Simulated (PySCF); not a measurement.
GaCl3, SMILES [Cl][Ga]([Cl])[Cl]. Heavy atoms are numbered as in [Ga:1]([Cl:2])([Cl:3])[Cl:4].

Geometry: B3LYP-D3(BJ)/def2-SVP. The isomer is the one that the SMILES or the coordinates give; other isomers of the formula were not compared.

Level of theory: PBE/def2-TZVPD in PySCF.

Mulliken values depend strongly on the basis, most of all with diffuse functions as here. ESP charges are fitted to the potential on shells at 1.4 to 2.0 van der Waals radii. Atomic charges (e), one atom of each kind:

```tsv
atom	ESP fit	meta-Löwdin	IAO	Mulliken
Ga1	0.50	0.68	[?]	0.54
Cl2	-0.16	-0.23	[?]	-0.18
```

Task: Complete the blanks. (Estimate from the structure and the level; the computed values follow.)

Result: 
- Ga1, IAO: 0.74
- Cl2, IAO: -0.25
